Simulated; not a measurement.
Reactions of FH5O3Si2, SMILES `O[SiH](O)O[SiH2]F`.

Computed with an electronic-structure code on PBE0-D4/def2-TZVP structures; ΔE is electronic, products minus reactants. CCSD(T)/CBS is the MP2 limit (def2-TZVPP, def2-QZVPP) plus CCSD(T) − MP2 in def2-TZVPP, frozen cores. This one scheme is used for every species. DFT in def2-TZVPP. def2 core potentials past Kr. For Ge, Te outer-core shells are correlated without core-valence functions, which leaves a few kJ/mol of doubt a bond. Scalar relativity is left out up to krypton. Each species was taken in one conformer, which may not be the lowest.

```json
{"reaction": "`O[SiH](O)O[SiH2]F` + `[SiH3]S` → `F[SiH2]S[SiH3]` + `O[SiH](O)O`", "CCSD/CBS(def2) (eV)": "0.64", "PBE-D4 (eV)": "0.42"}
{"reaction": "`O[SiH](O)O[SiH2]F` + `[OH][GeH2][OH]` → `[OH][GeH2][O][SiH](O)O` + `O[SiH2]F`", "CCSD/CBS(def2) (eV)": "-0.09", "PBE-D4 (eV)": "-0.12"}
{"reaction": "`O[SiH](O)O[SiH2]F` + H₂Te → `F[SiH2][TeH]` + `O[SiH](O)O`", "CCSD/CBS(def2) (eV)": "0.74", "PBE-D4 (eV)": "0.51"}
{"reaction": "`O[SiH](O)O[SiH2]F` + `[GeH2]` → `O[SiH2]O[SiH2]F` + `[OH][GeH]`", "CCSD/CBS(def2) (eV)": "0.38", "PBE-D4 (eV)": "0.19"}
{"reaction": "`O[SiH](O)O[SiH2]F` + `B[SiH2]N` → `B[SiH2]N[SiH2]F` + `O[SiH](O)O`", "CCSD/CBS(def2) (eV)": "0.60", "PBE-D4 (eV)": "0.41"}
{"reaction": "`O[SiH](O)O[SiH2]F` + `O=CCO` → `O=C[SiH](O)O` + `OCO[SiH2]F`", "CCSD/CBS(def2) (eV)": "2.18", "PBE-D4 (eV)": "1.99"}
{"reaction": "`O[SiH](O)O[SiH2]F` + `CC(=O)O` → `CC(=O)O[SiH2]F` + `O[SiH](O)O`", "CCSD/CBS(def2) (eV)": "0.34", "PBE-D4 (eV)": "0.30"}
{"reaction": "`O[SiH](O)O[SiH2]F` + `C=C(F)BS` → `C=C(F)[SiH](O)O` + `F[SiH2]OBS`", "CCSD/CBS(def2) (eV)": "0.51", "PBE-D4 (eV)": "0.40"}
{"reaction": "`O[SiH](O)O[SiH2]F` + `C[SiH](F)S` → `C[SiH](F)S[SiH](O)O` + `O[SiH2]F`", "CCSD/CBS(def2) (eV)": "0.63", "PBE-D4 (eV)": "0.37"}
{"reaction": "`O[SiH](O)O[SiH2]F` + `[NH2][GeH3]` → `O[SiH](O)[NH][GeH3]` + `O[SiH2]F`", "CCSD/CBS(def2) (eV)": "0.55", "PBE-D4 (eV)": "0.47"}
```

(1) Give the CCSD(T)/CBS values in the same order. (Best estimate.)

Largest T1 diagnostic: 0.016, for `[OH][GeH]`.

## Answers

(1) Computed: 0.60, -0.11, 0.70, 0.33, 0.54, 2.15, 0.32, 0.50, 0.57, 0.53 eV.

Wall-clock times of runs on species here (3 to 14 atoms): PBE-D4/def2-TZVPP single point (26 runs), 0.3 to 10 s each on 2 to 4 threads, plus one NVIDIA H100 GPU for 3 of the runs; CCSD(T)/def2-QZVPP single point (4 runs), 2 to 13 s each on 2 threads, plus one NVIDIA H100 GPU for 2 of the runs; PBE0-D4/def2-TZVP relaxation (26 runs), 1.4 s to 2.5 min each on 2 to 4 threads, plus one NVIDIA H100 GPU for 3 of the runs; PBE0-D4/def2-TZVP vibrational analysis (21 runs), 1.5 s to 8.5 min each on 2 to 4 threads. They ran on various AMD EPYC and Arm Neoverse processors (where recorded). Some hosts and some GPUs were shared, so the times are rough. The program was a development build.
